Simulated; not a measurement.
Reactions of `C[CH2][Ge][O]C`.

Gas-phase electronic energies from the program, PBE0-D4/def2-TZVP geometries. CCSD(T)/CBS is the MP2 limit (def2-TZVPP, def2-QZVPP) plus CCSD(T) − MP2 in def2-TZVPP, frozen cores. This one scheme is used for every species. DFT in def2-TZVPP. B3LYP here is the variant with VWN-RPA as its local correlation; programs differ in this. For Ge outer-core shells are correlated without core-valence functions, which leaves a few kJ/mol of doubt a bond. Scalar relativity is left out up to krypton. One conformer a species, not always the lowest.

| reaction | B2PLYP (eV) | PBE-D4 (eV) | B3LYP-D4 (eV) | HF/CBS(def2) (eV) |
| --- | --- | --- | --- | --- |
| `C[CH2][Ge][O]C` + `O[SiH2][S][GeH3]` → `C[CH2][Ge][OH]` + `CO[SiH2][S][GeH3]` | 0.06 | 0.05 | 0.03 | 0.04 |
| `C[CH2][Ge][O]C` + `ClB1C[SiH2]1` → `C[CH2][Ge][Cl]` + `COB1C[SiH2]1` | -0.88 | -0.86 | -0.93 | -1.08 |
| `C[CH2][Ge][O]C` + `COB(C)F` → `C[CH2][Ge][F]` + `COB(C)OC` | -0.08 | -0.08 | -0.10 | -0.15 |
| `C[CH2][Ge][O]C` + `CCBCN` → `C[CH2][Ge][CH2]C` + `COBCN` | -0.24 | -0.21 | -0.25 | -0.30 |
| `C[CH2][Ge][O]C` + `SBS` → `C[CH2][GeH]` + `COB(S)S` | -0.03 | 0.00 | -0.06 | -0.24 |
| `C[CH2][Ge][O]C` + `[CH3][AlH][Cl]` → `C[O][Ge][Cl]` + `C[CH2][AlH][CH3]` | 0.28 | 0.19 | 0.22 | 0.35 |
| `C[CH2][Ge][O]C` + `C[S][Al]([F])[SiH3]` → `C[O][Ge][S]C` + `C[CH2][Al]([F])[SiH3]` | -0.03 | -0.08 | -0.06 | 0.07 |
| `C[CH2][Ge][O]C` + `O=C[SiH](O)O` → `CO[SiH](O)C=O` + `C[CH2][Ge][OH]` | 0.04 | 0.05 | 0.03 | 0.01 |

Question: Give the CCSD(T)/CBS values in the same order. (Estimate.)

Answer: the program gave: 0.05, -0.86, -0.08, -0.30, -0.07, 0.36, 0.06, 0.05 eV.

Largest T1 diagnostic: 0.015, for `C[O][Ge][S]C`.

Wall-clock times of runs on species here (6 to 15 atoms): PBE-D4/def2-TZVPP single point (24 runs), 0.7 to 11 s each on 2 to 4 threads, plus one NVIDIA H100 GPU for 4 of the runs; PBE0-D4/def2-TZVP vibrational analysis (14 runs), 28 s to 3.3 min each on 2 to 4 threads, plus one NVIDIA H100 GPU for 2 of the runs. They ran on various AMD EPYC, Arm Neoverse and Intel Xeon processors (where recorded). Some hosts and some GPUs were shared, and the program was a development build.
